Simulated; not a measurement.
Reactions of `CC1CC1S`.

Gas-phase electronic energies from the program, PBE0-D4/def2-TZVP geometries. CBS: MP2 limit from def2 TZ/QZ plus the TZ coupled-cluster correction, frozen cores. This one scheme is used for every species, atoms too. Functionals use def2-TZVPP. No spin–orbit coupling; open shells (•) take unrestricted orbitals. Spin–orbit coupling would lower the free atoms: a little for C, S. Bonds to Br are less sure, by a few kJ/mol each and by 10 to 20 or more in all where they break to atoms, as the def2 sets lack core-valence functions. Scalar relativity is left out up to krypton. Each species was taken in one conformer, which may not be the lowest.

```csv
reaction,PBE0-D4 (kJ/mol),ωB97X-V (kJ/mol),PBE-D4 (kJ/mol),CCSD(T)/CBS(def2) (kJ/mol)
`C[C@H]1C[C@@H]1S` → `C=CCCS`,2,1,-4,-16
`C[C@H]1C[C@@H]1S` + HBr → `C[C@H]1C[C@@H]1Br` + H₂S,11,9,9,9
`C[C@H]1C[C@@H]1S` → `C=C(C)CS`,-18,-17,-24,-33
`C[C@H]1C[C@@H]1S` → `CC1CCS1`,-32,-30,-33,-36
`C[C@H]1C[C@@H]1S` → 4 C• + 8 H• + S•,5112,5077,5178,5052
`C[C@H]1C[C@@H]1S` + H₂ → `CC1CC1` + H₂S,-61,-63,-56,-61
`C[C@H]1C[C@@H]1S` → `C1CCSC1`,-94,-92,-91,-98
`C[C@H]1C[C@@H]1S` → `C=CSCC`,-9,-5,-20,-21
`C[C@H]1C[C@@H]1S` → `C=CC(C)S`,-5,-6,-12,-24
```

Largest T1 diagnostic: 0.011, for `C=CSCC`.

Wall-clock times of runs on species here: CCSD(T)/def2-TZVPP single point (12 runs), 0.1 s to 8 min each. They ran on 2 to 4 threads of various AMD EPYC, Arm Neoverse and Intel Xeon processors (where recorded), plus one NVIDIA H100 GPU for one of the runs. Some shared hosts and GPUs; development build.
